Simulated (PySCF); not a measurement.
Si(H)(Me)(OH)(NH2) (CH₇NOSi), SMILES C[SiH](N)O. Heavy atoms are numbered as in [SiH:1]([CH3:2])([NH2:3])[OH:4]. Hydrogens are named by the atom that carries them.

Coordinates come from a PBE-D3(BJ)/def2-SVP optimisation. This is a generated structure with no PubChem entry under its InChIKey; it may be hypothetical. Other conformers were not sampled.

Method: PBE/def2-TZVP run with PySCF.

ESP charges are fitted to the potential on shells at 1.4 to 2.0 van der Waals radii. Atomic charges (e), one atom of each kind:

| atom | meta-Löwdin | ESP fit | Mulliken | Löwdin | IAO |
|---|---|---|---|---|---|
| Si1 (SiH) | 1.02 | 0.91 | 0.48 | 0.01 | 1.19 |
| C2 (CH3) | -0.63 | -0.82 | -0.49 | -0.46 | -0.76 |
| N3 (NH2) | -0.73 | -1.07 | -0.59 | -0.27 | -0.85 |
| O4 (OH) | -0.73 | -0.68 | -0.49 | -0.13 | -0.78 |
| H on Si1 | -0.14 | -0.15 | -0.07 | -0.04 | -0.17 |
| H on C2 | 0.13 | 0.19 | 0.13 | 0.13 | 0.16 |
| H on N3 | 0.23 | 0.39 | 0.23 | 0.16 | 0.27 |
| H on O4 | 0.34 | 0.42 | 0.31 | 0.18 | 0.35 |

Computed Mayer and Wiberg (Löwdin basis) orders of the bonds:
| bond | Mayer | Wiberg |
|---|---|---|
| Si1–C2 | 0.97 | 1.20 |
| Si1–N3 | 1.16 | 1.52 |
| Si1–O4 | 1.22 | 1.65 |
